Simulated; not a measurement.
C3H7ClSi can be A, `C=C([SiH3])CCl`, or B, `[SiH3][C@H]1C[C@@H]1Cl`.

Program: an electronic-structure code. Geometries: PBE0-D4/def2-TZVP. ΔE: electronic, gas phase. CCSD(T)/CBS adds triple-zeta CCSD(T) − MP2 to the extrapolated MP2 energy (def2 sets, frozen cores). Functionals use def2-TZVPP. B3LYP here is the variant with VWN-RPA as its local correlation; programs differ in this. Each species was taken in one conformer, which may not be the lowest.

**Question.** Which isomer does CCSD(T)/CBS put lower? Give the gap. (An estimate is asked.)

**Answer.** The program gave: A, by 26.8 kJ/mol.

**Question.** Give E(B) − E(A) in kJ/mol with ωB97M-V, MP2/def2-TZVPP, B2PLYP, CCSD/def2-TZVPP, B3LYP-D4, B3LYP, r2SCAN-D4. (Best estimate.)

**Answer.** The program gave: ωB97M-V 18.2, MP2/def2-TZVPP 14.8, B2PLYP 27.4, CCSD/def2-TZVPP 24.2, B3LYP-D4 33.2, B3LYP 30.4, r2SCAN-D4 16.0. None reverses the order clearly.

Largest T1 diagnostic: 0.011.

From PBE to PBE0 (25 % exact exchange), in def2-TZVPP and without D4, E(B) − E(A) moves by −6.5 kJ/mol. In def2-TZVPP, CCSD(T) changes the Hartree–Fock value by −9.6 kJ/mol (the triples alone add +1.6 kJ/mol) and MP2 changes it by −20.6 kJ/mol.

Wall-clock times of runs on species here (12 atoms): PBE0-D4/def2-TZVPP single point (2 runs), 2.6 to 4.3 s each; CCSD(T)/def2-TZVPP single point (2 runs), 1.7 to 4 min each. They ran on 4 threads of AMD EPYC 7R43 or Intel Xeon Platinum 8488C. The hosts were shared, so the times are rough. The program was a development build.
